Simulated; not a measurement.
Candidate structures and what became of them. OsF6, drawn as [F][Os]([F])([F])([F])([F])[F]. Multiplicity 3 throughout.

Atoms are numbered as in this geometry, which each start damages in one way:

```xyz
7

Os    -0.0015     0.0030    -0.0005
F      1.1042    -0.4419    -1.3779
F     -1.1039     0.4383     1.3829
F     -1.1442     0.8032    -1.1714
F     -0.8882    -1.5740    -0.2121
F      0.8953     1.5744     0.2096
F      1.1381    -0.8030     1.1694
```
Charge 0, spin multiplicity 3.

A. all coordinates scaled by 1.25
B. bond Os1-F7 stretched by 0.5 A
C. positions of Os1 and F5 exchanged
D. all coordinates scaled by 0.88
E. bond Os1-F3 stretched by 0.5 A
F. positions of Os1 and F4 exchanged

Q: Which starts end as the molecule drawn (same bond graph) with PBE-D3(BJ)/def2-TZVP with def2 ECPs, unrestricted?

A: A, B, D, E. The others end as: C → complex of F5Os + F (closest contact F···F 2.1 Å); F → complex of F5Os + F (closest contact F···F 2.1 Å).

```json
[
 {"": "A", "first stationary point": "minimum", "ΔE (kcal/mol)": "0.0"},
 {"": "B", "first stationary point": "minimum", "ΔE (kcal/mol)": "0.0"},
 {"": "C", "first stationary point": "minimum of the loosely bound pieces", "ΔE (kcal/mol)": "82.9"},
 {"": "D", "first stationary point": "minimum", "ΔE (kcal/mol)": "0.0"},
 {"": "E", "first stationary point": "minimum", "ΔE (kcal/mol)": "0.0"},
 {"": "F", "first stationary point": "minimum of the loosely bound pieces", "ΔE (kcal/mol)": "82.9"}
]
```

ΔE is the electronic energy of the final structure above the lowest one found. Bonds are judged by distance (1.2 times the sum of covalent radii, 1.32 for bridging hydrogen, 1.5 where pieces are held stiffly; atoms across a flat four-ring of two O, N, S or halogen bridges, and doubly bridged s-block atoms, are not joined). These are local relaxations, not a global search.
Spin–orbit coupling is left out, which matters for heavy atoms. The multiplicity was held at 3; other spin states were not compared, and one may lie lower.
C, F: <S²> is 2.71 against 2.00 for a pure state, so the energy is that of a mixture of spin states.
C, F: Which piece holds the spin is not read from the run.
C, F: Distances between the pieces and their soft modes are only loosely converged.
